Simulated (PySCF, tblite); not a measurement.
Isomers of C6H11O2P, one GFN2-xTB conformer each. Single-point energies are computed at PBE0/pcSseg-1 (PySCF, gas phase, no added dispersion term), electronic only.

```json
{"SMILES": "CC(=O)P1CCOCC1", "GFN2-xTB relative energy (kJ/mol)": "187.5"}
{"SMILES": "CP1(=O)CCC(=O)CC1", "GFN2-xTB relative energy (kJ/mol)": "0.0"}
```

Conformers: `[CH3:1][C:2](=[O:3])[P:4]1[CH2:5][CH2:6][O:7][CH2:8][CH2:9]1` with C1–C2–P4–C5 60°, C2–P4–C5–C6 58°, P4–C5–C6–O7 60°, C5–C6–O7–C8 -70°, C6–O7–C8–C9 68°; `[CH3:1][P:2]1(=[O:3])[CH2:4][CH2:5][C:6](=[O:7])[CH2:8][CH2:9]1` with C1–P2–C4–C5 -170°, P2–C4–C5–C6 63°, C4–C5–C6–O7 111°, C5–C6–C8–C9 67°.

Problem. What does PBE0/pcSseg-1 give for the same structures?

Solution. 
```json
{"SMILES": "CP1(=O)CCC(=O)CC1", "PBE0/pcSseg-1 E (Eh)": "-726.46964", "PBE0/pcSseg-1 (kJ/mol)": "0.0", "GFN2-xTB (kJ/mol)": "0.0", "point group": "Cs"}
{"SMILES": "CC(=O)P1CCOCC1", "PBE0/pcSseg-1 E (Eh)": "-726.41948", "PBE0/pcSseg-1 (kJ/mol)": "131.7", "GFN2-xTB (kJ/mol)": "187.5", "point group": "C1"}
```

Both levels put the same isomer lowest. As drawn, the lower has a P=O bond, which the higher lacks.

Problem. Which frontier levels, dipoles and rotational constants go with these structures?

Solution. 
| SMILES | HOMO (eV, PBE0/pcSseg-1) | LUMO (eV) | dipole (D) | A, B, C (MHz) |
| --- | --- | --- | --- | --- |
| CP1(=O)CCC(=O)CC1 | -7.30 | -0.70 | 3.00 | 2599, 1025, 951.0 |
| CC(=O)P1CCOCC1 | -6.50 | -0.97 | 2.22 | 2015, 1187, 1072 |

Problem. What happens when harmonic zero-point energies from GFN2-xTB frequencies are added?

Solution. 
```csv
SMILES,ZPE (kJ/mol),electronic (kJ/mol),with ZPE (kJ/mol)
CP1(=O)CCC(=O)CC1,422.0,0.0,0.0
CC(=O)P1CCOCC1,422.6,131.7,132.3
```

The zero-point energies span 0.6 kJ/mol. The order is unchanged.

Wall-clock times with 20 atoms in the input, where recorded: PBE0/pcSseg-1 NMR shielding in PySCF (2 runs), 43 s to 1.9 min each. They ran on one thread of Arm Neoverse V1 (where recorded). The times give a sense of scale. Some hosts were shared, so the times are rough.
